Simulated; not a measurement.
Results of a calculation; reference values are marked as such.
All-electron atom: Se4+ in [Ar] 3d10 4s2.

Level of theory: Dirac Kohn-Sham, B86b exchange with PBE correlation, spin-unpolarised, spherical densities, finite nucleus; Fermi nuclear charge, rms radius 4.14 fm (a radial shooting solver on a logarithmic mesh with Libxc functionals).

Energy parts (eV):
part                       energy
total                  -66033.416
kinetic                 67620.569
electron-nucleus      -157883.031
Hartree                 26594.569
exchange-correlation    -2365.524

Orbitals (lengths in bohr, moments of r in powers of bohr; <r^-3> diverges for s and p1/2):
1s1/2: occ. 2; eigenvalue (eV) -12555.88; <r> 0.04408; <r^2> 0.002616; <1/r> 34.57; small-component weight 1.52e-02
2s1/2: occ. 2; eigenvalue (eV) -1658.701; <r> 0.1956; <r^2> 0.04520; <1/r> 7.687; small-component weight 2.98e-03
2p1/2: occ. 2; eigenvalue (eV) -1493.458; <r> 0.1685; <r^2> 0.03484; <1/r> 7.652; small-component weight 2.97e-03
2p3/2: occ. 4; eigenvalue (eV) -1451.666; <r^-3> 1178; <r> 0.1723; <r^2> 0.03630; <1/r> 7.415; small-component weight 2.91e-03
3s1/2: occ. 2; eigenvalue (eV) -264.9147; <r> 0.5733; <r^2> 0.3784; <1/r> 2.501; small-component weight 7.07e-04
3p1/2: occ. 2; eigenvalue (eV) -208.3442; <r> 0.5813; <r^2> 0.3964; <1/r> 2.381; small-component weight 6.56e-04
3p3/2: occ. 4; eigenvalue (eV) -202.4541; <r^-3> 167.5; <r> 0.5918; <r^2> 0.4106; <1/r> 2.325; small-component weight 6.38e-04
3d3/2: occ. 4; eigenvalue (eV) -104.8656; <r^-3> 20.62; <r> 0.6212; <r^2> 0.4794; <1/r> 2.053; small-component weight 5.18e-04
3d5/2: occ. 6; eigenvalue (eV) -103.9604; <r^-3> 19.98; <r> 0.6253; <r^2> 0.4856; <1/r> 2.038; small-component weight 5.13e-04
4s1/2: occ. 2; eigenvalue (eV) -61.7854; <r> 1.589; <r^2> 2.848; <1/r> 0.8379; small-component weight 1.29e-04

The highest occupied level is 4s1/2 at -61.785 eV. Summed over all electrons, <r^2> = 14.03 bohr^2, which gives a Langevin (diamagnetic) susceptibility term of -11.1 x 10^-6 cm^3/mol.

Cost: the calculation behind this took 0.12 s on one thread (processor not recorded).
